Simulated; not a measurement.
Lr2+, 101 electrons, occupied as [Rn] 5f14 7s1.

All-electron calculation, Dirac Kohn-Sham, BLYP, spin-unpolarised, spherical densities, finite nucleus; Fermi nuclear charge, rms radius 5.9 fm (estimated from 0.836 A^(1/3) + 0.57 fm). Program: a radial shooting solver on a logarithmic mesh with Libxc functionals.

Energy parts (eV):
| part | energy |
|---|---|
| total | -1026628.50 |
| kinetic | 1351290.84 |
| electron-nucleus | -2736384.82 |
| Hartree | 374670.05 |
| exchange-correlation | -16204.58 |

Orbitals (lengths in bohr, moments of r in powers of bohr):
| orbital | occ. | eigenvalue (eV) | <r> | <r^2> | <1/r> | <r^4> | small-component weight |
|---|---|---|---|---|---|---|---|
| 1s1/2 | 2 | -153285.0 | 0.01143 | 0.0001871 | 152.6 | 1.047e-07 | 1.67e-01 |
| 2s1/2 | 2 | -29958.31 | 0.04704 | 0.002699 | 39.73 | 0.00001331 | 4.03e-02 |
| 2p1/2 | 2 | -29060.97 | 0.03732 | 0.001800 | 39.88 | 7.269e-06 | 4.06e-02 |
| 2p3/2 | 4 | -22229.22 | 0.04918 | 0.002952 | 26.01 | 0.00001720 | 3.25e-02 |
| 3s1/2 | 2 | -7834.660 | 0.1234 | 0.01760 | 14.21 | 0.0004736 | 1.40e-02 |
| 3p1/2 | 2 | -7410.322 | 0.1149 | 0.01557 | 14.16 | 0.0003908 | 1.41e-02 |
| 3p3/2 | 4 | -5790.537 | 0.1361 | 0.02156 | 10.47 | 0.0007286 | 1.16e-02 |
| 3d3/2 | 4 | -5124.077 | 0.1165 | 0.01594 | 10.38 | 0.0004473 | 1.15e-02 |
| 3d5/2 | 6 | -4820.481 | 0.1225 | 0.01750 | 9.735 | 0.0005292 | 1.10e-02 |
| 4s1/2 | 2 | -2132.297 | 0.2656 | 0.07985 | 6.092 | 0.009120 | 5.32e-03 |
| 4p1/2 | 2 | -1931.709 | 0.2620 | 0.07835 | 5.993 | 0.008986 | 5.23e-03 |
| 4p3/2 | 4 | -1486.209 | 0.3018 | 0.1035 | 4.732 | 0.01552 | 4.30e-03 |
| 4d3/2 | 4 | -1170.732 | 0.2947 | 0.1000 | 4.561 | 0.01527 | 4.08e-03 |
| 4d5/2 | 6 | -1093.118 | 0.3059 | 0.1075 | 4.334 | 0.01758 | 3.87e-03 |
| 4f5/2 | 6 | -677.3724 | 0.2873 | 0.09572 | 4.103 | 0.01575 | 3.53e-03 |
| 4f7/2 | 8 | -655.4354 | 0.2926 | 0.09913 | 4.018 | 0.01683 | 3.44e-03 |
| 5s1/2 | 2 | -510.7750 | 0.5359 | 0.3215 | 2.782 | 0.1442 | 1.89e-03 |
| 5p1/2 | 2 | -426.0213 | 0.5498 | 0.3399 | 2.672 | 0.1639 | 1.79e-03 |
| 5p3/2 | 4 | -307.5458 | 0.6329 | 0.4500 | 2.183 | 0.2879 | 1.42e-03 |
| 5d3/2 | 4 | -183.7554 | 0.6867 | 0.5358 | 1.965 | 0.4300 | 1.19e-03 |
| 5d5/2 | 6 | -166.4222 | 0.7147 | 0.5804 | 1.871 | 0.5060 | 1.11e-03 |
| 6s1/2 | 2 | -86.4026 | 1.176 | 1.546 | 1.155 | 3.445 | 4.63e-04 |
| 6p1/2 | 2 | -60.5115 | 1.300 | 1.902 | 1.031 | 5.404 | 3.75e-04 |
| 6p3/2 | 4 | -41.9644 | 1.576 | 2.801 | 0.8186 | 11.90 | 2.51e-04 |
| 5f5/2 | 6 | -29.1678 | 0.9735 | 1.150 | 1.369 | 2.745 | 6.39e-04 |
| 5f7/2 | 8 | -26.5072 | 1.007 | 1.239 | 1.324 | 3.264 | 6.04e-04 |
| 7s1/2 | 1 | -18.3342 | 2.996 | 10.01 | 0.4205 | 145.0 | 6.91e-05 |

The highest occupied level is 7s1/2 at -18.334 eV. The density falls to 0.001 e/bohr^3 at r = 4.04 bohr. The electron density at the nucleus is 1.584e+07 e/bohr^3. Summed over all electrons, <r^2> = 57.15 bohr^2, which gives a Langevin (diamagnetic) susceptibility term of -45.3 x 10^-6 cm^3/mol.

The calculation behind this needed 0.15 s on one thread (processor not recorded).
